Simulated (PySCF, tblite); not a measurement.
Isomers of C4H5ClOSi, one GFN2-xTB conformer each. Single-point energies are computed at PBE0/pcSseg-1 (PySCF, gas phase, no added dispersion term), electronic only.

**Question.** Rank them by PBE0/pcSseg-1 energy, lowest first (kcal/mol).
A. `[Cl:1][SiH2:2][c:3]1[cH:4][cH:5][cH:6][o:7]1` with Cl1–Si2–C3–C4 -1°
B. `[O:1]=[C:2]=[C:3]([Cl:4])/[CH:5]=[CH:6]/[SiH3:7]` with C2–C3–C5–C6 180°

**Answer.** A (0.0), B (59.9).

As drawn, the lower has an aromatic ring, which the higher lacks; the higher has a C=O bond, cumulated double bonds and a C=C bond outside aromatic rings, which the lower lacks. GFN2-xTB itself gives, in the same order: 0.0, 65.2. Both levels put the same isomer lowest.

**Question.** Which frontier levels, dipoles and rotational constants go with these structures?

**Answer.** 
```csv
SMILES,"HOMO (eV, PBE0/pcSseg-1)",LUMO (eV),dipole (D),"A, B, C (MHz)"
Cl[SiH2]c1ccco1,-6.93,-0.39,1.60,"5057, 1016, 854.3"
O=C=C(Cl)/C=C/[SiH3],-6.70,-2.37,0.62,"3172, 799.4, 643.2"
```

**Question.** What happens when harmonic zero-point energies from GFN2-xTB frequencies are added?

**Answer.** 
```tsv
SMILES	ZPE (kcal/mol)	electronic (kcal/mol)	with ZPE (kcal/mol)
Cl[SiH2]c1ccco1	47.9	0.0	0.0
O=C=C(Cl)/C=C/[SiH3]	43.8	59.9	55.8
```

The zero-point energies span 4.1 kcal/mol. The order is unchanged.

Wall time of the runs with 12 atoms in the input, where recorded: PBE0/pcSseg-1 NMR shielding in PySCF (2 runs), 21 to 29 s each. They ran on one thread of AMD EPYC 7R43 (where recorded). Each time covers all that its run computed. Some hosts were shared with other jobs.
